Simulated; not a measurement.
Spin polarisation of the 6d2 shell in Rf. Start: [Rn] 5f14 6d(up 1, down 1) 7s2; electrons of 6d are moved from spin down to spin up, other shells keep equal spins. Calculated with a radial shooting solver on a logarithmic mesh with Libxc functionals: scalar-relativistic Kohn-Sham, PBE, spin-polarised, spherical densities, point nucleus.

moment (Bohr magnetons),E - E(0) (eV),e(6d up) (eV),e(6d down) (eV),7s down minus up (eV),5f down minus up (eV)
0,0.000,-2.130,-2.130,0.000,0.000
0.5,-0.030,-2.242,-2.002,0.238,0.041
1,-0.120,-2.339,-1.859,0.476,0.081
1.5,-0.270,-2.420,-1.699,0.715,0.121
2,-0.480,-2.484,-1.524,0.954,0.161

At moment 2 the spin-polarisation energy is -0.480 eV and the 6d exchange splitting 0.960 eV, that is 0.480 eV per Bohr magneton; E = -I m^2/4 would give I = 0.480 eV.

Cost: 5 timed runs behind this needed 0.41 to 0.44 s of wall time each (median 0.43 s), on one thread (processor not recorded).
